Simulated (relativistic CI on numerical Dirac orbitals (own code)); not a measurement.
Computed by Dirac-Coulomb-Breit CI, orbitals from a KLI potential per configuration, a model potential for QED, unscaled Slater integrals (own radial code, finite nucleus).

The strongest absorption lines from the ground level of an ion, among the configurations computed and to levels below about 1960 eV (vacuum wavelength in Å, gf): 9.1322 (0.8), 14.955 (0.0048), 19.404 (0.86), 19.689 (1.2), 19.882 (0.34), 21.191 (0.0091), 21.923 (0.0051), 32.623 (0.016).

(1) Which ion is it?
A. Bk⁷⁶⁺
B. Pa⁷⁰⁺
C. Au⁵⁸⁺
D. At⁶⁴⁺

Answers

(1) B. Pa⁷⁰⁺ has 21 electrons and the ground level 3s²3p⁶3d³ ²D3/2; the strongest line goes to 3s²3p⁵3d⁴ ²F°5/2. The pattern of lines fixes the number of electrons, and along that sequence the line energies rise steadily with the charge (about as its square where n changes within one kind of shell, about linearly where n is kept but much faster in heavy ions where fine structure, which grows about as Z⁴, sets the gap, and irregularly where shells cross), which fixes Z. Configurations outside the model, such as inner-shell arrays, can give stronger lines. At this charge energies of transitions that change n are usually good to better than 1 %, and those within a shell (Δn = 0) to a few per cent.

LS names give the leading component of a level, which can be under half, so a name can repeat, a term be missing and a line seem to break the LS rules.

Time and hardware: the calculation behind this took 0.98 s on one thread of Intel Xeon 6975P-C (Granite Rapids). The host was shared with other jobs.
